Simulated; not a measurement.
Input (wB97X/def2-TZVPD):

Input:
```yaml
crystal:
  periodic: [false, false, false]
  atoms:
    - {symbol: Si, position_ang: [-1.17133653, -0.17343155, 0.34627255]}
    - {symbol: Cl, position_ang: [1.28157539, 0.16849737, -0.30085775]}
    - {symbol: H, position_ang: [-1.40914827, -1.12243005, -0.78894705]}
    - {symbol: H, position_ang: [-1.56461609, 1.18064801, -0.16134527]}
    - {symbol: H, position_ang: [-2.41430589, -0.49463146, 1.21705835]}
basis:
  gaussian:
    orbitals: def2-TZVPD
hamiltonian:
  xc: {name: wB97X}
```

Output:

```
WARN dft: RAYON_NUM_THREADS=1 ignored (pool sized by the plan → 1); use --threads N
Functional definition: wB97X
integrals: 0.05 GiB planned
726 factors; their error is unknown
integrals: 0.08 GiB planned
233 factors; integrals over basis functions are off by at most 3.5e-5 eV
mean field: 0.44 GiB planned
mean field evaluation 1: about -20447.0995 eV, gradient 1.8e1 eV
mean field evaluation 2: about -20447.5814 eV, gradient 1.7e1 eV
mean field evaluation 4: about -20448.2522 eV, gradient 3.4e-1 eV
mean field evaluation 8: about -20448.2689 eV, gradient 1.0e-2 eV
mean field evaluation 16: about -20448.2689 eV, gradient 4.1e-5 eV
mean field -20448.26886991 eV, -751.4600206346 hartree, gradient 4.1e-5 eV, S^2 0.000000; 0 other end points of the search recorded, 0 dependent functions left out
reference -20448.26882603 eV, -751.4600190223 hartree; 17, 17 occupied and 99, 99 virtual orbitals, 726 factors
Total energy: -20448.26882603 eV, -751.4600190223 hartree
```
